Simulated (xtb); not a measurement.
The aim was a calculation of Cl$_{4}$OW, charge -1, doublet, geometry from GFN2-xTB (such geometries of metal compounds can be far from the true shape) (the multiplicity is a formal guess) with GFN2-xTB with ALPB(water) run with xtb.

xtb was given this input:
```
$ xtb mol.xyz --gfn 2 --chrg -1 --uhf 1 --alpb water --json

# file mol.xyz
6

W     0,21562861   -0.06627311   -0.11796437
O     1.64082851   -0.50430608   -0.89765128
Cl    0.44570731   -0.51632244    2.16823986
Cl   -1.28055533    0.77291167   -1.71151791
Cl   -1.23781626   -1.89865845   -0.08016462
Cl    0.36189104    2.16787270    0.55935875
```

The log (banner, timings and long lists left out):

```
   ID    Z sym.   atoms
    1   74 W      1
    2    8 O      2
    3   17 Cl     3-6

           -------------------------------------------------
          |                Calculation Setup                |
           -------------------------------------------------

           -------------------------------------------------
          |                 G F N 2 - x T B                 |
           -------------------------------------------------

      * Solvation model:               ALPB
        Solvent                        water
        Parameter file                 internal GFN2-xTB/ALPB
        Dielectric constant                8.0200E+01
        Reference state                gsolv [1 M gas/solution]
        Free energy shift                  1.0808E-03 Eh       6.7819E-01 kcal/mol
        Temperature                        2.9815E+02 K
        Density                            1.0000E+00 kg/L
        Solvent mass                       1.8000E+01 g/mol
        Interaction kernel             P16
        Born radius scaling (c1)           1.4744E+00
        Born radii integrator          GBOBC
        Born offset                        0.0000E+00 a0       0.0000E+00 AA
        H-bond correction              true
        Ion screening                  false
        Surface tension                    1.0000E-05 Eh       1.5569E+01 dyn/cm
        Grid points                               230 per atom

          ...................................................
          :                      SETUP                      :
          :.................................................:
          :  # basis functions                  54          :
          :  # atomic orbitals                  49          :
          :  # shells                           17          :
          :  # electrons                        41          :
          :  max. iterations                   250          :
          :  Hamiltonian                  GFN2-xTB          :
          :  restarted?                      false          :
          :  GBSA solvation                   true          :
          :  PC potential                    false          :
          :  electronic temp.          300.0000000     K    :
          :  accuracy                    1.0000000          :
          :  -> integral cutoff          0.2500000E+02      :
          :  -> integral neglect         0.1000000E-07      :
          :  -> SCF convergence          0.1000000E-05 Eh   :
[...]
         :: total energy             -25.259641780440 Eh    ::
[...]
        49                          1.2328396              33.5473
      -------------------------------------------------------------
                  HL-Gap            0.0314671 Eh            0.8563 eV
             Fermi-level           -0.3346782 Eh           -9.1071 eV

     #   Z          covCN         q      C6AA      α(0)
     1  74 W        4.262     0.736   432.679    45.877
     2   8 O        0.827    -0.487    23.514     6.501
     3  17 Cl       0.900    -0.358   110.725    16.098
     4  17 Cl       0.912    -0.270   107.749    15.880
     5  17 Cl       0.912    -0.269   107.709    15.877
     6  17 Cl       0.902    -0.351   110.465    16.079

 Mol. C6AA /au·bohr⁶  :       4473.538659
 Mol. C8AA /au·bohr⁸  :     303312.273675
 Mol. α(0) /au        :        116.312927

Wiberg/Mayer (AO) data.
largest (>0.10) Wiberg bond orders for each atom

 ---------------------------------------------------------------------------
     #   Z sym  total        # sym  WBO       # sym  WBO       # sym  WBO
 ---------------------------------------------------------------------------
     1  74 W    6.264 --     2 O    2.150     5 Cl   1.103     4 Cl   1.102
                             6 Cl   0.961     3 Cl   0.949
     2   8 O    2.411 --     1 W    2.150
     3  17 Cl   1.122 --     1 W    0.949
     4  17 Cl   1.291 --     1 W    1.102
     5  17 Cl   1.293 --     1 W    1.103
     6  17 Cl   1.135 --     1 W    0.961
 ---------------------------------------------------------------------------

Topologies differ in total number of bonds
Writing topology from bond orders to xtbtopo.mol

molecular dipole:
                 x           y           z       tot (Debye)
 q only:       -0.768      -0.145      -0.262
   full:       -0.548      -0.160      -0.287       1.624
molecular quadrupole (traceless):
                xx          xy          yy          xz          yz          zz
 q only:        2.500      -0.830      -1.320      -1.712       0.417      -1.180
  q+dip:        5.389      -2.407      -3.235      -4.599       1.295      -2.154
   full:        5.301      -2.368      -3.184      -4.529       1.278      -2.118

           -------------------------------------------------
          | TOTAL ENERGY              -25.259641780440 Eh   |
          | GRADIENT NORM               0.127713014893 Eh/α |
          | HOMO-LUMO GAP               0.856263063075 eV   |
           -------------------------------------------------

normal termination of xtb
```

Question: Why isn't this the intended calculation, and what should change?

Answer: A coordinate of atom 1 has a decimal comma. The run ends without an error, but with the wrong result: -25.25964 Eh against -25.28225 Eh for the correct input (14.18 kcal/mol). Signs: gap 0.86 eV in place of 1.88 eV; gradient norm 0.128 Eh/bohr in place of 0.005 Eh/bohr. Mend: use a decimal point.
```diff
-W     0,21562861   -0.06627311   -0.11796437
+W      0.21562861    -0.06627311    -0.11796437
```
